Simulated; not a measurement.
Stretching the Mg1–H2 bond in FHMg (SMILES [F][MgH]) (multiplicity 1 held, fragments rigid). Energies count from the point at 1.682 Å.
Geometry at that point (charge 0, multiplicity 1):
```xyz
3

Mg     0.000     0.000    -0.644
H      0.000     0.000    -2.326
F      0.000     0.000     1.117
```

Restricted levels (R-, RO-) in cc, def2 and unpolarised 6-31G sets keep to the state of the molecule at rest. Unrestricted levels (U-) break spin symmetry where that is lower. Active spaces are followed from a long bond inwards. Curves can end on different states.

Cores are frozen in the correlated methods.

Run with Gaussian orbitals.

```tsv
level	energy at R = 5.381 Å (eV)
R-HF/def2-SVPD	5.884
U-MP2/def2-SVPD	2.774
R-SCS-MP2/def2-SVPD	3.895
R-CCSD(T)/def2-SVPD	2.895
U-CCSD(T)/def2-SVPD	2.984
R-CCSDT/def2-SVPD	2.993
CASSCF(2,2)/def2-SVPD	(withheld)
FIC-MRCISD on CASSCF(2,2)/def2-SVPD	2.924
FIC-MRCISD+Q on CASSCF(2,2)/def2-SVPD	2.977
```

This far out, CCSD(T) on a closed-shell restricted reference breaks down and its curve can turn over: the R-CCSD(T) value of 2.895 eV, below U-CCSD(T) and FIC-MRCISD+Q, reflects that failure of the method and is not the bond's true energy.

Problem. Fill in the missing entries.

Solution. 
- CASSCF(2,2)/def2-SVPD, energy at R = 5.381 Å (eV): 2.592

Doubts at one or more of the structures used: a restricted determinant that unrestricted orbitals would lower (R-HF/def2-SVPD, R-SCS-MP2/def2-SVPD, R-CCSD(T)/def2-SVPD, R-CCSDT/def2-SVPD); a spin-contaminated determinant (U-MP2/def2-SVPD, U-CCSD(T)/def2-SVPD); other coupled-cluster roots lie near (R-CCSD(T)/def2-SVPD, R-CCSDT/def2-SVPD); T1 above 0.05 (R-CCSD(T)/def2-SVPD, R-CCSDT/def2-SVPD).
